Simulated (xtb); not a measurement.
xtb input (GFN2-xTB):

```bash
xtb mol.xyz --gfn 2 --ohess tight --chrg 0 --uhf 1
```
mol.xyz:
```
8

C      2.16680587    -0.01989048     0.02119321
C      0.99401738    -0.60477767     0.35889392
C     -0.29391612     0.02505010     0.01413019
F     -0.25453716     1.17867332    -0.73601357
F     -1.07544313    -0.89484430    -0.73576451
F     -1.07162582     0.26378224     1.09293266
H      3.15634845    -0.22566867     0.21490372
H      0.95376348    -1.46232513     0.91810928
```

Output:

```
-----------------------------------------------------------
     |                   =====================                   |
     |                           x T B                           |
     |                   =====================                   |
     |                         S. Grimme                         |
     |          Mulliken Center for Theoretical Chemistry        |
     |                    University of Bonn                     |
      -----------------------------------------------------------

   xtb is free software: you can redistribute it and/or modify it under
   the terms of the GNU Lesser General Public License as published by
   the Free Software Foundation, either version 3 of the License, or
   (at your option) any later version.

   xtb is distributed in the hope that it will be useful,
   but WITHOUT ANY WARRANTY; without even the implied warranty of
   MERCHANTABILITY or FITNESS FOR A PARTICULAR PURPOSE.  See the
   GNU Lesser General Public License for more details.

   Cite this work as:
   * C. Bannwarth, E. Caldeweyher, S. Ehlert, A. Hansen, P. Pracht,
     J. Seibert, S. Spicher, S. Grimme, WIREs Comput. Mol. Sci., 2020, 11,
     e01493. DOI: 10.1002/wcms.1493

   for GFN2-xTB:
   * C. Bannwarth, S. Ehlert and S. Grimme., J. Chem. Theory Comput., 2019,
     15, 1652-1671. DOI: 10.1021/acs.jctc.8b01176
   for GFN1-xTB:
   * S. Grimme, C. Bannwarth, P. Shushkov, J. Chem. Theory Comput., 2017,
     13, 1989-2009. DOI: 10.1021/acs.jctc.7b00118
   for GFN0-xTB:
   * P. Pracht, E. Caldeweyher, S. Ehlert, S. Grimme, ChemRxiv, 2019, preprint.
     DOI: 10.26434/chemrxiv.8326202.v1
   for GFN-FF:
   * S. Spicher and S. Grimme, Angew. Chem. Int. Ed., 2020, 59, 15665-15673.
     DOI: 10.1002/anie.202004239

   for ALPB and GBSA implicit solvation:
   * S. Ehlert, M. Stahn, S. Spicher, S. Grimme, J. Chem. Theory Comput.,
     2021, 17, 4250-4261. DOI: 10.1021/acs.jctc.1c00471

   for ddCOSMO and CPCM-X implicit solvation:
   * M. Stahn, S. Ehlert, S. Grimme, J. Phys. Chem. A,
     2023, XX, XXXX-XXXX. DOI: 10.1021/acs.jpca.3c04382

   for DFT-D4:
   * E. Caldeweyher, C. Bannwarth and S. Grimme, J. Chem. Phys., 2017,
     147, 034112. DOI: 10.1063/1.4993215
   * E. Caldeweyher, S. Ehlert, A. Hansen, H. Neugebauer, S. Spicher,
     C. Bannwarth and S. Grimme, J. Chem. Phys., 2019, 150, 154122.
     DOI: 10.1063/1.5090222
   * E. Caldeweyher, J.-M. Mewes, S. Ehlert and S. Grimme, Phys. Chem. Chem. Phys.
     2020, 22, 8499-8512. DOI: 10.1039/D0CP00502A

   for sTDA-xTB:
   * S. Grimme and C. Bannwarth, J. Chem. Phys., 2016, 145, 054103.
     DOI: 10.1063/1.4959605

   in the mass-spec context:
   * V. Asgeirsson, C. Bauer and S. Grimme, Chem. Sci., 2017, 8, 4879.
[...]
   center of mass at/Å    :       -0.0656722       0.0149918      -0.0083830
  moments of inertia/u·Å² :        0.9086811E+02   0.1667728E+03   0.1698668E+03
rotational constants/cm⁻¹ :        0.1855176E+00   0.1010814E+00   0.9924028E-01

 * 5 selected distances

     #   Z          #   Z                                           value/Å
     1   6 C        2   6 C                                       1.2880418
     3   6 C        4   9 F                                       1.3330710
     3   6 C        5   9 F                                       1.3441857 (max)
     3   6 C        6   9 F                                       1.3440469
     2   6 C        8   1 H                                       1.0951210 (min)

 * 3 distinct bonds (by element types)

   Z      Z             #   av. dist./Å        max./Å        min./Å
   1 H    6 C           1     1.0951210     1.0951210     1.0951210
   6 C    6 C           1     1.2880418     1.2880418     1.2880418
   6 C    9 F           3     1.3404345     1.3441857     1.3330710
Molecule has the following symmetry elements: (sigma)
It seems to be the Cs point group

           -------------------------------------------------
          |               Frequency Printout                |
           -------------------------------------------------
 projected vibrational frequencies (cm⁻¹)
eigval :       -0.00    -0.00    -0.00    -0.00     0.00     0.00
eigval :       43.29   225.24   307.20   394.12   465.53   496.60
eigval :      526.74   649.51   721.40   737.27   820.87  1042.85
eigval :     1048.05  1152.41  1176.18  1738.25  2844.59  3242.42
 reduced masses (amu)
   1: 15.85   2: 15.13   3: 15.64   4: 16.40   5: 15.08   6: 16.57   7: 11.21   8: 13.94
   9: 12.78  10: 15.37  11: 16.70  12: 15.89  13:  9.14  14: 11.98  15:  5.66  16:  5.65
  17: 14.20  18: 13.46  19: 11.12  20:  8.67  21:  9.49  22: 11.42  23:  1.74  24:  2.05
 IR intensities (km·mol⁻¹)
   1:  1.25   2:  1.40   3:  1.39   4:  0.04   5:  1.48   6:  0.83   7:  3.62   8:  0.05
   9:  6.14  10:  5.46  11:  2.18  12: 26.42  13: 33.53  14: 31.44  15: 18.44  16:  0.78
  17: 17.90  18:379.62  19:187.20  20:201.59  21:166.82  22: 16.42  23:  0.17  24:  2.87
 Raman intensities (Ä⁴*amu⁻¹)
   1:  0.00   2:  0.00   3:  0.00   4:  0.00   5:  0.00   6:  0.00   7:  0.00   8:  0.00
   9:  0.00  10:  0.00  11:  0.00  12:  0.00  13:  0.00  14:  0.00  15:  0.00  16:  0.00
  17:  0.00  18:  0.00  19:  0.00  20:  0.00  21:  0.00  22:  0.00  23:  0.00  24:  0.00
 output can be read by thermo (or use thermo option).
 writing <g98.out> molden fake output.
 recommended (thermochemical) frequency scaling factor: 1.0
           -------------------------------------------------
          |             Thermodynamic Functions             |
           -------------------------------------------------

cs  symmetry found (for desy threshold:  0.10E+00) used in thermo

          ...................................................
          :                      SETUP                      :
          :.................................................:
          :  # frequencies                          18      :
          :  # imaginary freq.                       0      :
          :  linear?                             false      :
          :  only rotor calc.                    false      :
          :  symmetry                               cs      :
          :  rotational number                       1      :
          :  scaling factor                  1.0000000      :
          :  rotor cutoff                   50.0000000 cm⁻¹ :
          :  imag. cutoff                  -20.0000000 cm⁻¹ :
          :.................................................:

    mode    ω/cm⁻¹     T·S(HO)/kcal·mol⁻¹    T·S(FR)/kcal·mol⁻¹   T·S(vib)
   ------------------------------------------------------------------------
       1     43.29    -1.52137 ( 35.97%)    -1.09846 ( 64.03%)    -1.25057
       2    225.24    -0.57143 ( 99.76%)    -0.61051 (  0.24%)    -0.57152
   ------------------------------------------------------------------------

   temp. (K)  partition function   enthalpy   heat capacity  entropy
                                   cal/mol     cal/K/mol   cal/K/mol   J/K/mol
 298.15  VIB   18.8                 2066.208     14.312     11.851
         ROT  0.123E+06              888.752      2.981     26.264
         INT  0.230E+07             2954.961     17.293     38.115
         TR   0.896E+27             1481.254      4.968     39.549
         TOT                        4436.2146    22.2612    77.6639   324.9457

       T/K    H(0)-H(T)+PV         H(T)/Eh          T*S/Eh         G(T)/Eh
   ------------------------------------------------------------------------
    298.15    0.706956E-02    0.472394E-01    0.369006E-01    0.103388E-01
   ------------------------------------------------------------------------

         :::::::::::::::::::::::::::::::::::::::::::::::::::::
         ::                  THERMODYNAMIC                  ::
         :::::::::::::::::::::::::::::::::::::::::::::::::::::
         :: total free energy         -21.499440113860 Eh   ::
         ::.................................................::
Note: The following floating-point exceptions are signalling: IEEE_DENORMAL
normal termination of xtb
         :: total energy              -21.509778867887 Eh   ::
         :: zero point energy           0.040169816099 Eh   ::
         :: G(RRHO) w/o ZPVE           -0.029831062072 Eh   ::
         :: G(RRHO) contrib.            0.010338754027 Eh   ::
         :::::::::::::::::::::::::::::::::::::::::::::::::::::

optimized geometry written to: xtbopt.xyz

           -------------------------------------------------
          | TOTAL ENERGY              -21.509778867887 Eh   |
          | TOTAL ENTHALPY            -21.462539493894 Eh   |
          | TOTAL FREE ENERGY         -21.499440113860 Eh   |
          | GRADIENT NORM               0.000233529466 Eh/α |
          | HOMO-LUMO GAP               3.145186468209 eV   |
           -------------------------------------------------

------------------------------------------------------------------------
------------------------------------------------------------------------
 total:
 SCF:
 ANC optimizer:
 analytical hessian:
```
